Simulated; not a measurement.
C2H7BOSi can be A, `C=C(O)B[SiH3]`, or B, `BOC(=C)[SiH3]`.

Program: an electronic-structure code. Geometries: PBE0-D4/def2-TZVP. ΔE: electronic, gas phase. CBS: MP2 limit from def2 TZ/QZ plus the TZ coupled-cluster correction, frozen cores. Functionals use def2-TZVPP. B3LYP here is the variant with VWN-RPA as its local correlation; programs differ in this. Each species was taken in one conformer, which may not be the lowest.

Question: Which isomer does CCSD(T)/CBS put lower? Give the gap. (An estimate is asked.)

Answer: the program gave: B, by 117.7 kJ/mol.

Question: Give E(B) − E(A) in kJ/mol with B3LYP, r2SCAN-D4, B3LYP-D4, CCSD/def2-TZVPP, CCSD(T)/def2-TZVPP, MP2/def2-TZVPP, PBE-D4. (An estimate is asked.)

Answer: The calculation gave: B3LYP -114.2, r2SCAN-D4 -108.6, B3LYP-D4 -116.9, CCSD/def2-TZVPP -120.3, CCSD(T)/def2-TZVPP -118.2, MP2/def2-TZVPP -124.9, PBE-D4 -98.5. None reverses the order clearly.

Largest T1 diagnostic: 0.014.

From PBE to PBE0 (25 % exact exchange), in def2-TZVPP and without D4, E(B) − E(A) moves by −6.2 kJ/mol. In def2-TZVPP, CCSD(T) changes the Hartree–Fock value by +11.9 kJ/mol (the triples alone add +2.1 kJ/mol) and MP2 changes it by +5.2 kJ/mol.

Wall times of runs on species here (12 atoms): PBE-D4/def2-TZVPP single point (2 runs), 2.3 to 2.8 s each; CCSD(T)/def2-TZVPP single point (2 runs), 2 to 2.4 min each. They ran on 4 threads of AMD EPYC 7B13 or Arm Neoverse V1. The hosts were shared, and the program was a development build.
